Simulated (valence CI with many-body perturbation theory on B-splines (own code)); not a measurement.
Run record, Mt LXIX

Level of theory: valence CI with perturbative core correlation (CI+MBPT): five valence electrons over a frozen Dirac-Fock core [Kr], radial functions for each j: 7 s, 7 p, 8 d, 6 f, 4 g, 1 h, with the one-electron correlation potential Σ1 (screened to all orders), the two-electron term Σ2, the three-electron term Σ3, Breit, model QED; selected single and double excitations, second order for the rest, scaled by the run's own slope (own B-spline code, finite nucleus).

Command, and the settings that its task file holds:

```sh
python run_cv.py task.json out
```

```
atom Mt  Z=109  mass_number=277  rms_radius_fm=6.0196
core [Kr]
valence 4d5
avg = 1
basis = M
beyond = 1
breit = 1
cap = 32000
capref = 2200
cscale = 1
de = 0.0
dress = 0
eps = 2e-08
extrap = 1
h = 0.27
hh = 1
l2 = 3
lcore = 6
maxit = 60
n2 = 5
natural = 1
nlev = 190
nno = [4, 4, 5, 4, 3, 1]
nroot = 40
nsp = [3, 3, 3, 2, 1, 0]
pt2 = 1
qed = 1
rpa = 1
s1 = 1
s2 = 1
s3 = 1
screen = 1
tol = 2e-05
whole = 1
```

It took 3.2 min on 1 thread of Intel(R) Xeon(R) Processor @ 2.30GHz (shared host).

Log. The first blocks belong to the next ion, which gives the ionisation energy. Fields: 2J, parity (1 odd), roots, reference size, generating configurations, candidates as configurations/state functions, variational space P, stored matrix elements, Davidson steps; e2 is the range of second-order energies in hartree. The first line gives the box (bohr), its intervals, the orbitals and the steps of their self-consistent field. Window is the range of levels sought, series limit the energy at which the first omitted orbital would enter, core excitation an estimate of the first excitation out of the core, left out the lowest levels not solved, and shifts from estimates the range by which levels moved from their first estimate, all in cm⁻¹.

```
rmax 2.2 intervals 55 orbitals 59 references ['4d5', '4d4 4f', '4d3 4f2', '4d4 5s', '4d2 4f3'] scf 4 t 0.8
2J=0 par=0 roots 2 ref 26 generators 4 cand 4063/7974 P 1365/2542 nnz 1.2e+06 it 4
2J=0 par=0 roots 2 ref 26 generators 8 cand 6616/16657 P 1907/3799 nnz 2.4e+06 it 4
   second order: generators 11 cand 9064/23241 e2 -0.00003 -0.00001
reference levels 1532, estimated 218, window 3927582 1/cm; series limit 24153494, core excitation 2454739
2J=5 par=0 roots 10 ref 183 generators 12 cand 12986/429588 P 465/6385 nnz 8.8e+06 it 5
2J=5 par=0 roots 10 ref 183 generators 16 cand 12725/425884 P 1987/27348 nnz 1.3e+08 it 7
   second order: generators 18 cand 13561/484941 e2 -0.00077 -0.00041
2J=7 par=0 roots 7 ref 192 generators 7 cand 11350/429893 P 363/6387 nnz 1e+07 it 4
2J=7 par=0 roots 7 ref 192 generators 11 cand 12773/474518 P 1524/25042 nnz 1.3e+08 it 6
   second order: generators 13 cand 13184/536309 e2 -0.00094 -0.00068
2J=3 par=0 roots 7 ref 141 generators 9 cand 11309/290567 P 517/6391 nnz 9.4e+06 it 5
2J=3 par=0 roots 7 ref 141 generators 11 cand 12643/321182 P 2235/26467 nnz 1.3e+08 it 7
   second order: generators 15 cand 13269/358858 e2 -0.00034 -0.00023
2J=11 par=0 roots 3 ref 150 generators 6 cand 11018/384006 P 496/6382 nnz 9.8e+06 it 4
2J=11 par=0 roots 3 ref 150 generators 10 cand 12363/420040 P 1976/25675 nnz 1.3e+08 it 6
   second order: generators 12 cand 10883/400747 e2 -0.00030 -0.00026
2J=9 par=0 roots 5 ref 181 generators 7 cand 11241/426452 P 401/6397 nnz 1e+07 it 5
2J=9 par=0 roots 5 ref 181 generators 10 cand 12637/468956 P 1618/25182 nnz 1.3e+08 it 7
   second order: generators 12 cand 11420/450171 e2 -0.00086 -0.00048
2J=1 par=0 roots 4 ref 77 generators 8 cand 11047/155502 P 939/6396 nnz 8.8e+06 it 4
2J=1 par=0 roots 4 ref 77 generators 11 cand 12082/170428 P 2852/20601 nnz 6.2e+07 it 5
   second order: generators 13 cand 11741/182068 e2 -0.00011 -0.00007
2J=13 par=0 roots 1 ref 112 generators 2 cand 7167/242227 P 551/6373 nnz 1.1e+07 it 4
2J=13 par=0 roots 1 ref 112 generators 5 cand 10906/336729 P 1615/19259 nnz 8.3e+07 it 5
   second order: generators 5 cand 9842/323843 e2 -0.00013 -0.00013
2J=5 par=1 roots 6 ref 61 generators 8 cand 10643/269095 P 394/6398 nnz 7.9e+06 it 5
2J=5 par=1 roots 6 ref 61 generators 12 cand 14367/460747 P 1724/29327 nnz 1.2e+08 it 7
   second order: generators 15 cand 19087/744746 e2 -0.00267 -0.00043
2J=7 par=1 roots 5 ref 63 generators 7 cand 11411/371564 P 382/6400 nnz 7.8e+06 it 6
...
2J=13 par=1 roots 2 ref 28 generators 9 cand 11931/317275 P 2172/30901 nnz 1.3e+08 it 5
   second order: generators 12 cand 17925/653296 e2 -0.00071 -0.00047
2J=1 par=1 roots 3 ref 27 generators 4 cand 7101/85132 P 709/6394 nnz 6.5e+06 it 5
2J=1 par=1 roots 3 ref 27 generators 10 cand 13867/184597 P 3256/31993 nnz 1.3e+08 it 9
   second order: generators 13 cand 15865/246509 e2 -0.00026 -0.00011
2J=15 par=1 roots 1 ref 15 generators 3 cand 6254/113646 P 587/6399 nnz 8e+06 it 4
2J=15 par=1 roots 1 ref 15 generators 5 cand 10458/233922 P 1812/24470 nnz 1.2e+08 it 5
   second order: generators 7 cand 10829/261249 e2 -0.00018 -0.00018
left out: unestimated 5669265, estimated 4295789, shifts from estimates -606 to 114
operators 2.4
```

The Davidson iterations converged.

No measured spectrum was set against this ion. As an estimate, large intervals hold to a few tenths of a per cent, small ones and those within an open d or f shell to about a per cent. Excitations out of the core, of the other parity, are not computed and may begin above about 243 eV (a cautious bound); beyond it only levels of the ground parity were kept, without lifetimes.

```yaml
Valence_energy: -961.4663 hartree
Ionisation_energy: "4925.7 eV (NIST: 4920 ± 50 eV (theoretical))"
Reference_configurations_for_the_orbitals: 4d5, 4d4 4f, 4d3 4f2, 4d4 5s, 4d2 4f3
Radial_orbitals: 59
Box_radius: 2.164 bohr
Largest_variational_space: 31993
Lowest_levels: (4d3/2^4 4d5/2) J=5/2 0, (4d3/2^3 4d5/2^2) J=5/2 [a] 1029500, (4d3/2^3 4d5/2^2) J=7/2 [a] 1089100, (4d3/2^3 4d5/2^2) J=3/2 [a] 1100100, (4d3/2^3 4d5/2^2) J=11/2 1100300, (4d3/2^3 4d5/2^2) J=9/2 1129900, (4d3/2^3 4d5/2^2) J=5/2 [b] 1152300, (4d3/2^3 4d5/2^2) J=7/2 [b] 1172600, (4d3/2^3 4d5/2^2) J=1/2 1181300, (4d3/2^3 4d5/2^2) J=3/2 [b] 1279400, (4d3/2^2 4d5/2^3) J=5/2 [a] 2110700, (4d3/2^2 4d5/2^3) J=7/2 [a] 2161900, (4d3/2^2 4d5/2^3) J=11/2 2167300, (4d3/2^2 4d5/2^3) J=9/2 [a] 2176200 cm⁻¹
```

Levels are named by their leading jj configuration (3d3/2^4 stands for four electrons in 3d with j = 3/2), which in mixed levels can hold well under half, so a name can repeat and another be missing. Letters in brackets count levels of one name in rising energy.
